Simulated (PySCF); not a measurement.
Highest occupied level (eV) of eight silicon and germanium compounds: PBE beside r2SCAN, computed with PySCF for isolated molecules in the bases named; differences from unrounded values. The eight are the first of their class met in an unordered collection, after screening for sound electronic states; none was chosen by its value. Each molecule has one DFT geometry for both levels.

| molecule | basis | r2SCAN | PBE | difference |
|---|---|---|---|---|
| C₂H₉FSi₂, SMILES C[SiH2][Si@H](C)F | def2-TZVP | -6.86 | -6.60 | 0.26 |
| B(Cl)(GeH3)(OMe) (CH₆BClGeO), SMILES CO[B](Cl)[GeH3] | def2-TZVP | -7.10 | -6.81 | 0.29 |
| H7NOSi2, SMILES N[SiH2]O[SiH3] | def2-TZVP | -6.64 | -6.33 | 0.31 |
| Si(F)2(H)(nPr) (C3H8F2Si), SMILES CCC[SiH](F)F | def2-TZVP | -7.67 | -7.36 | 0.30 |
| C2H4ClNSi, SMILES C(C[SiH2]Cl)#N | def2-TZVP | -7.95 | -7.66 | 0.28 |
| CH₅ClF₂Si₂, SMILES FC[Si@H](F)[SiH2]Cl | def2-TZVP | -7.26 | -6.96 | 0.30 |
| Ge(Cl)(OH)2(OMe) (CH₅ClGeO₃), SMILES C[O][Ge]([OH])([OH])[Cl] | def2-TZVP | -7.27 | -6.90 | 0.37 |
| C₃H₄F₂Si, SMILES C#C[Si](C)(F)F | def2-TZVP | -7.77 | -7.51 | 0.25 |

PBE lies below r2SCAN in 0 and above it in 8 of the eight; the mean signed difference is 0.30 and the largest 0.37 eV.
